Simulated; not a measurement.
The gradient vanishes at this geometry of [HfCl2(OH)]+ (point group Cs).

```xyz
5

Hf    -0.1739    -0.1263    -0.7289
Cl    -2.1501    -1.1063    -0.1191
Cl    -0.4715     2.1159    -1.0780
O      1.1253    -0.4180     0.5657
H      1.6701    -0.4654     1.3602
```
Charge +1, spin multiplicity 1.

Task: A frequency calculation with B3LYP (VWN5)/def2-TZVP with def2 ECPs, unrestricted follows. What does it show?

Result: Minimum. Harmonic wavenumbers (cm⁻¹): 91, 121, 159, 357, 418, 424, 510, 788, 3824. No other multiplicity that converged ends lower. At this point <S²> = 0.00. Spin–orbit coupling is left out, which matters for heavy atoms.
